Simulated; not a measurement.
Frontier orbitals of `CC[N](C)[Sn]([Cl])([Cl])[N](C)CC`.

Total charge 0; spin multiplicity 1. Correlated methods include outer-core shells of Sn, which these sets cover unevenly. Sn takes the def2 core potential. The structure was optimised at the PBE0-D4/def2-TZVP level. It is one conformer, not always the lowest. Basis def2-TZVPP.

```
functional  HOMO (eV)  LUMO (eV)  gap (eV)
       PBE      -5.36      -2.34      3.02
    revPBE      -5.30      -2.23      3.07
    r2SCAN      -5.60      -2.14      3.46
    B97M-V      -5.75      -2.09      3.66
      PBE0      -6.66      -1.40      5.26
   r2SCANh      -6.09      -1.80      4.29
   ωB97M-V      -8.94       0.60      9.54
        HF      -9.89       2.48     12.37
```

A quarter of exact exchange (PBE0) shifts PBE's HOMO by −1.29 eV and its LUMO by +0.94 eV; full exchange at long range (ωB97M-V) shifts them by −3.57 and +2.94 eV. The gap opens from 3.03 to 9.53 eV, since occupied levels lose self-interaction and empty ones feel all the electrons. A positive LUMO is unbound and depends on the basis.

Wall times of runs on this molecule (27 atoms): PBE0-D4/def2-TZVPP single point, 7 s; B97M-V/def2-TZVPP single point, 7 s; wB97M-V/def2-TZVPP single point, 12 s; PBE0-D4/def2-TZVP relaxation, 34 s. They ran on one NVIDIA H100 GPU, with 11 threads of AMD EPYC 7R13. The hosts were shared with other jobs. The program was a development build.
